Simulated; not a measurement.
All-electron atom: Hs IV in [Rn] 5f14 6d4 7s1.

All-electron calculation, scalar-relativistic Kohn-Sham, LDA (Slater exchange, Perdew-Wang correlation), spin-polarised, spherical densities, finite nucleus; open shells are filled with parallel spins first (spin-orbit coupling, left out, can overturn this in heavy ions); Fermi nuclear charge, rms radius 5.97 fm (estimated from 0.836 A^(1/3) + 0.57 fm). Program: a radial shooting solver on a logarithmic mesh with Libxc functionals.

Energy parts (hartree):
part                        energy
total                  -42503.0779
kinetic                 54563.0200
electron-nucleus      -111661.2119
Hartree                 15210.7548
exchange-correlation     -615.6408

Orbitals (lengths in bohr, moments of r in powers of bohr; r(max) is where P^2 peaks):
| orbital | occ. | eigenvalue (hartree) | <r^2> | <r^4> | r(max) |
|---|---|---|---|---|---|
| 1s up | 1 | -6395.566 | 0.0001600 | 7.859e-08 | 0.005810 |
| 1s down | 1 | -6395.565 | 0.0001600 | 7.859e-08 | 0.005810 |
| 2s up | 1 | -1279.785 | 0.002337 | 9.813e-06 | 0.03685 |
| 2s down | 1 | -1279.780 | 0.002337 | 9.813e-06 | 0.03685 |
| 2p up | 3 | -986.9054 | 0.002341 | 0.00001108 | 0.03348 |
| 2p down | 3 | -986.9008 | 0.002341 | 0.00001108 | 0.03348 |
| 3s up | 1 | -340.1182 | 0.01513 | 0.0003474 | 0.1060 |
| 3s down | 1 | -340.1157 | 0.01513 | 0.0003474 | 0.1060 |
| 3p up | 3 | -261.5212 | 0.01765 | 0.0004877 | 0.1133 |
| 3p down | 3 | -261.5186 | 0.01765 | 0.0004877 | 0.1133 |
| 3d up | 5 | -209.8904 | 0.01498 | 0.0003891 | 0.09359 |
| 3d down | 5 | -209.8867 | 0.01498 | 0.0003891 | 0.09359 |
| 4s up | 1 | -95.72271 | 0.06780 | 0.006548 | 0.2349 |
| 4s down | 1 | -95.71826 | 0.06780 | 0.006548 | 0.2349 |
| 4p up | 3 | -70.24178 | 0.08408 | 0.01021 | 0.2599 |
| 4p down | 3 | -70.23736 | 0.08408 | 0.01021 | 0.2599 |
| 4d up | 5 | -50.58782 | 0.09064 | 0.01243 | 0.2625 |
| 4d down | 5 | -50.58282 | 0.09064 | 0.01243 | 0.2625 |
| 4f up | 7 | -31.76375 | 0.08291 | 0.01164 | 0.2218 |
| 4f down | 7 | -31.75904 | 0.08291 | 0.01163 | 0.2218 |
| 5s up | 1 | -24.62815 | 0.2654 | 0.09781 | 0.4704 |
| 5s down | 1 | -24.61878 | 0.2654 | 0.09781 | 0.4704 |
| 5p up | 3 | -16.21795 | 0.3519 | 0.1749 | 0.5345 |
| 5p down | 3 | -16.20882 | 0.3519 | 0.1747 | 0.5345 |
| 5d up | 5 | -9.19544 | 0.4600 | 0.3127 | 0.5903 |
| 5d down | 5 | -9.18488 | 0.4593 | 0.3113 | 0.5903 |
| 6s up | 1 | -5.04791 | 1.170 | 1.933 | 0.9530 |
| 6s down | 1 | -5.00430 | 1.158 | 1.886 | 0.9507 |
| 6p up | 3 | -2.92907 | 1.842 | 4.929 | 1.159 |
| 6p down | 3 | -2.85186 | 1.808 | 4.750 | 1.152 |
| 5f up | 7 | -2.76525 | 0.7554 | 1.006 | 0.6701 |
| 5f down | 7 | -2.74266 | 0.7438 | 0.9648 | 0.6695 |
| 6d up | 4 | -1.30553 | 3.684 | 21.10 | 1.538 |
| 7s up | 1 | -1.28109 | 6.122 | 52.55 | 2.159 |
| 6d down | 0 | -1.19493 | 3.702 | 21.84 | 1.519 |
| 7s down | 0 | -1.17231 | 6.393 | 58.23 | 2.171 |
| 7p up | 0 | -0.84100 | 10.10 | 143.3 | 2.782 |
| 7p down | 0 | -0.76646 | 11.04 | 173.1 | 2.865 |
| 7d up | 0 | -0.46829 | 21.00 | 630.5 | 4.024 |
| 7d down | 0 | -0.43982 | 23.42 | 780.0 | 4.237 |
| 6f up | 0 | -0.41737 | 15.68 | 393.2 | 3.148 |
| 6f down | 0 | -0.36588 | 20.52 | 669.2 | 3.654 |

The highest occupied level is 7s up at -34.860 eV. Spin moment in Bohr magnetons: 5. The density falls to 0.001 e/bohr^3 at r = 3.74 bohr. The spin density at the nucleus is 1393 e/bohr^3 (1s 3, 2s -6, 3s 2, 4s 3, 5s -0, 6s -127, 7s 1519).

Run time: the run behind this took 0.37 s of wall time on one thread (processor not recorded).
